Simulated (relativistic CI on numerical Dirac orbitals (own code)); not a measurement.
**Forbidden transitions in Pa XLIX**

Method of calculation: Dirac-Coulomb-Breit CI, separate exchange-only KLI orbitals for each configuration, model QED (radiative potential, 1s self-energy scaled to tabulated hydrogen-like ionisation energies), unscaled Slater integrals (own radial code, finite nucleus).

Configuration list (outside the closed core [Ar] 3d10): 4s²4p⁶4d⁷, 4s²4p⁶4d⁶4f, 4s²4p⁵4d⁸, 4s²4p⁵4d⁷4f, 4s4p⁶4d⁸, 4s4p⁶4d⁷4f, 4s²4p⁶4d⁶5s, 4s²4p⁶4d⁵4f5s, 4s²4p⁶4d⁶5p, 4s²4p⁵4d⁷5s, 4s²4p⁶4d⁶5f, 4p⁶4d⁸4f, 4s²4p⁶4d⁵5s5p, 4s4p⁶4d⁷5s, 4s²4p⁶4d⁶6s, 4p⁶4d⁹, 4p⁵4d¹⁰, 4p⁵4d⁹4f, 4s²4p⁶4d⁵5s², 4s²4p⁶4d⁴4f5s², 4s²4p⁵4d⁵4f5s², 4s4p⁶4d⁵4f5s², 4p⁶4d⁸5s, 4p⁵4d⁹5s, 4p⁵4d⁸4f5s, 4p⁶4d⁷5s², 4p⁶4d⁶4f5s², 4p⁵4d⁸5s², 4p⁵4d⁷4f5s². Double excitations out of closed p, d and f shells are left out; levels of such configurations are missing from the list, as are those of other unlisted configurations, and high levels can miss mixing partners.

```
λ vac (Å)                     Lower                      Upper  Type   A (s⁻¹)  E lower (eV)  E upper (eV)
   42.177       4s²4p⁶4d⁷ ⁴F9/2 [1]   4s²4p⁶4d⁶4f ⁴H°13/2 [36]    M2  1.05e+05         0.000       293.962
   43.114      4s²4p⁶4d⁷ ²H11/2 [9]  4s²4p⁶4d⁶4f ²K°15/2 [113]    M2  5.93e+04        59.184       346.754
   179.16       4s²4p⁶4d⁷ ²P3/2 [2]       4s²4p⁶4d⁷ ²D3/2 [12]    M1  1.66e+05         7.077        76.280
   180.18       4s²4p⁶4d⁷ ⁴P5/2 [7]       4s²4p⁶4d⁷ ²D5/2 [18]    M1  6.89e+05        57.546       126.358
   192.28       4s²4p⁶4d⁷ ²D5/2 [3]       4s²4p⁶4d⁷ ²D3/2 [12]    M1  4.72e+05        11.800        76.280
   196.02       4s²4p⁶4d⁷ ⁴F9/2 [1]       4s²4p⁶4d⁷ ²F7/2 [10]    M1  7.51e+04         0.000        63.252
   196.47      4s²4p⁶4d⁷ ²F7/2 [10]       4s²4p⁶4d⁷ ²D5/2 [18]    M1  2.55e+05        63.252       126.358
   201.50       4s²4p⁶4d⁷ ⁴F7/2 [4]       4s²4p⁶4d⁷ ²G7/2 [17]    M1  5.07e+05        50.848       112.380
   203.07      4s²4p⁶4d⁷ ²F5/2 [11]       4s²4p⁶4d⁷ ²D5/2 [18]    M1  6.63e+05        65.302       126.358
   209.49       4s²4p⁶4d⁷ ⁴F9/2 [1]       4s²4p⁶4d⁷ ²H11/2 [9]    M1  8.68e+04         0.000        59.184
   209.87      4s²4p⁶4d⁷ ⁴F5/2 [13]       4s²4p⁶4d⁷ ²D3/2 [19]    M1  2.72e+06       105.931       165.008
   214.50       4s²4p⁶4d⁷ ⁴F9/2 [5]       4s²4p⁶4d⁷ ²G7/2 [17]    M1  6.95e+05        54.578       112.380
   217.71      4s²4p⁶4d⁷ ⁴P3/2 [14]       4s²4p⁶4d⁷ ²D3/2 [19]    M1  1.40e+06       108.059       165.008
   220.34       4s²4p⁶4d⁷ ⁴F9/2 [5]       4s²4p⁶4d⁷ ²H9/2 [15]    M1  9.86e+05        54.578       110.848
   225.09       4s²4p⁶4d⁷ ⁴F7/2 [4]       4s²4p⁶4d⁷ ⁴F5/2 [13]    M1  2.71e+06        50.848       105.931
   225.96       4s²4p⁶4d⁷ ⁴P3/2 [6]       4s²4p⁶4d⁷ ⁴P1/2 [16]    M1  4.87e+05        56.492       111.363
   227.17       4s²4p⁶4d⁷ ⁴F9/2 [1]        4s²4p⁶4d⁷ ⁴F9/2 [5]    M1  1.01e+06         0.000        54.578
   227.43  4s²4p⁶4d⁶4f ²L°17/2 [69]  4s²4p⁶4d⁶4f ²M°17/2 [212]    M1  5.34e+05       332.057       386.573
   231.74       4s²4p⁶4d⁷ ²D5/2 [3]       4s²4p⁶4d⁷ ²F5/2 [11]    M1  3.54e+05        11.800        65.302
   234.01       4s²4p⁶4d⁷ ²P1/2 [8]       4s²4p⁶4d⁷ ⁴P1/2 [16]    M1  1.56e+06        58.382       111.363
   234.54  4s²4p⁶4d⁶4f ⁴K°15/2 [68]  4s²4p⁶4d⁶4f ²K°15/2 [202]    M1  4.50e+05       331.324       384.187
   234.85  4s²4p⁶4d⁶4f ⁴H°13/2 [36]  4s²4p⁶4d⁶4f ²K°15/2 [113]    M1  2.23e+05       293.962       346.754
   235.37  4s²4p⁶4d⁶4f ⁴H°13/2 [28]   4s²4p⁶4d⁶4f ⁴H°13/2 [79]    M1  2.18e+05       282.827       335.504
   237.84  4s²4p⁶4d⁶4f ²L°17/2 [69]  4s²4p⁶4d⁶4f ²K°15/2 [202]    M1  5.63e+05       332.057       384.187
   239.98      4s²4p⁶4d⁷ ²H11/2 [9]       4s²4p⁶4d⁷ ²H9/2 [15]    M1  5.94e+05        59.184       110.848
   240.44       4s²4p⁶4d⁷ ⁴P3/2 [6]       4s²4p⁶4d⁷ ⁴P3/2 [14]    M1  1.33e+06        56.492       108.059
   240.97       4s²4p⁶4d⁷ ²D5/2 [3]       4s²4p⁶4d⁷ ²F7/2 [10]    M1  1.33e+05        11.800        63.252
   241.66       4s²4p⁶4d⁷ ²P3/2 [2]        4s²4p⁶4d⁷ ²P1/2 [8]    M1  1.19e+06         7.077        58.382
   242.59  4s²4p⁶4d⁶4f ⁴I°15/2 [38]  4s²4p⁶4d⁶4f ⁴K°17/2 [114]    M1  2.01e+05       296.376       347.485
   243.83       4s²4p⁶4d⁷ ⁴F9/2 [1]        4s²4p⁶4d⁷ ⁴F7/2 [4]    M1  1.63e+06         0.000        50.848
   245.45       4s²4p⁶4d⁷ ⁴P5/2 [7]       4s²4p⁶4d⁷ ⁴P3/2 [14]    M1  1.28e+06        57.546       108.059
   245.66       4s²4p⁶4d⁷ ²P3/2 [2]        4s²4p⁶4d⁷ ⁴P5/2 [7]    M1  4.73e+05         7.077        57.546
   246.11  4s²4p⁶4d⁶4f ⁴I°15/2 [38]  4s²4p⁶4d⁶4f ²K°15/2 [113]    M1  3.73e+05       296.376       346.754
   247.59      4s²4p⁶4d⁷ ²D3/2 [12]       4s²4p⁶4d⁷ ²D5/2 [18]    M1  4.41e+05        76.280       126.358
   250.78       4s²4p⁶4d⁷ ⁴P3/2 [6]       4s²4p⁶4d⁷ ⁴F5/2 [13]    M1  3.37e+05        56.492       105.931
   250.90       4s²4p⁶4d⁷ ²P3/2 [2]        4s²4p⁶4d⁷ ⁴P3/2 [6]    M1  7.78e+05         7.077        56.492
   252.37      4s²4p⁶4d⁷ ²F7/2 [10]       4s²4p⁶4d⁷ ²G7/2 [17]    M1  2.68e+05        63.252       112.380
   255.66  4s²4p⁶4d⁶4f ⁴H°13/2 [28]   4s²4p⁶4d⁶4f ⁴K°15/2 [68]    M1  1.26e+05       282.827       331.324
   255.81  4s²4p⁶4d⁶4f ⁴I°15/2 [38]  4s²4p⁶4d⁶4f ²K°15/2 [107]    M1  6.79e+05       296.376       344.843
   256.24       4s²4p⁶4d⁷ ⁴P5/2 [7]       4s²4p⁶4d⁷ ⁴F5/2 [13]    M1  1.65e+05        57.546       105.931
   260.49      4s²4p⁶4d⁷ ²F7/2 [10]       4s²4p⁶4d⁷ ²H9/2 [15]    M1  1.34e+05        63.252       110.848
   263.36      4s²4p⁶4d⁷ ²F5/2 [11]       4s²4p⁶4d⁷ ²G7/2 [17]    M1  2.28e+05        65.302       112.380
   271.03       4s²4p⁶4d⁷ ²D5/2 [3]        4s²4p⁶4d⁷ ⁴P5/2 [7]    M1  4.44e+05        11.800        57.546
   277.42       4s²4p⁶4d⁷ ²D5/2 [3]        4s²4p⁶4d⁷ ⁴P3/2 [6]    M1  8.12e+05        11.800        56.492
   317.52       4s²4p⁶4d⁷ ²D5/2 [3]        4s²4p⁶4d⁷ ⁴F7/2 [4]    M1  1.44e+05        11.800        50.848
```

Terms are leading LS components. Brackets give the number of a level in order of energy, since labels repeat. The list gives strong lines, with weight on those to low levels, among the lowest 400 of 10512 levels, so that lines to higher ones, which can be the strongest, are missing. Levels whose partners in the same complex of configurations lie outside the list can be far off, and so can their lines. Rates are taken at the computed energies, electric ones in the length gauge.

At this charge energies of transitions that change n are usually good to better than 1 %, and those within a shell (Δn = 0) to a few per cent.

LS names give the leading component of a level, which can be under half, so a name can repeat, a term be missing and a line seem to break the LS rules.

The calculation behind this needed 16 s (wall time) on one thread of AMD EPYC 7R43 (Zen 3). The host was shared, so the time is rough.
